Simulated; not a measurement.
Reactions of CH6BFO2Si (`CBO[SiH](O)F`).

Gas-phase electronic energies from the program, PBE0-D4/def2-TZVP geometries. CCSD(T)/CBS is the MP2 limit (def2-TZVPP, def2-QZVPP) plus CCSD(T) − MP2 in def2-TZVPP, frozen cores. This one scheme is used for every species. Functionals use def2-TZVPP. Open shells (•) are unrestricted, without spin–orbit coupling. Elements past krypton have def2 core potentials. For I, Se outer-core shells are correlated without core-valence functions, which leaves a few kJ/mol of doubt a bond. Scalar relativity is left out up to krypton. Each species was taken in one conformer, which may not be the lowest.

| reaction | PBE0-D4 (kcal/mol) | MP2/CBS(def2) (kcal/mol) | CCSD(T)/CBS(def2) (kcal/mol) |
| --- | --- | --- | --- |
| `CBO[SiH](O)F` + `F[SiH2]S[SiH2]Cl` → `O[SiH](F)S[SiH2]Cl` + `CBO[SiH2]F` | 1.9 | 1.5 | 1.8 |
| `CBO[SiH](O)F` + H₂ → `CBO[SiH2]F` + H₂O | 23.4 | 25.2 | 24.2 |
| `CBO[SiH](O)F` → `CB[O]`• + `O[SiH]F`• | 116.5 | 138.0 | 126.9 |
| `CBO[SiH](O)F` + H₂S → `O[SiH](F)S` + `CBO` | 8.9 | 10.9 | 11.7 |
| `CBO[SiH](O)F` + `C=C[SiH2]I` → `O[SiH](F)[SiH2]I` + `C=COBC` | 42.4 | 51.0 | 48.3 |
| `CBO[SiH](O)F` + `[SiH3][SiH2]CCl` → `O[SiH](F)CCl` + `CBO[SiH2][SiH3]` | 7.1 | 7.5 | 7.4 |
| `CBO[SiH](O)F` + NH₃ → `N[SiH](O)F` + `CBO` | 8.3 | 9.4 | 9.7 |
| `CBO[SiH](O)F` → `CBO` + `O[Si]F` | 59.3 | 63.4 | 60.3 |
| `CBO[SiH](O)F` + `OC(O)[SeH]` → `C[Se]C(O)O` + `BO[SiH](O)F` | 12.5 | 9.9 | 10.5 |
| `CBO[SiH](O)F` + `CNC` → `CBN(C)C` + `O[SiH](O)F` | -3.5 | -4.2 | -3.4 |

Largest T1 diagnostic: 0.032, for `CB[O]`•, so its coupled-cluster energy is less sure.

Wall times of runs on species here (2 to 15 atoms): PBE0-D4/def2-TZVPP single point (26 runs), 0.05 to 7 s each on 2 to 4 threads, plus one NVIDIA H100 GPU for one of the runs; PBE0-D4/def2-TZVP vibrational analysis (20 runs), 0.15 s to 6.1 min each on 2 to 4 threads, plus one NVIDIA H100 GPU for one of the runs. They ran on various AMD EPYC, Arm Neoverse and Intel Xeon processors (where recorded). Some hosts and some GPUs were shared, and the program was a development build.
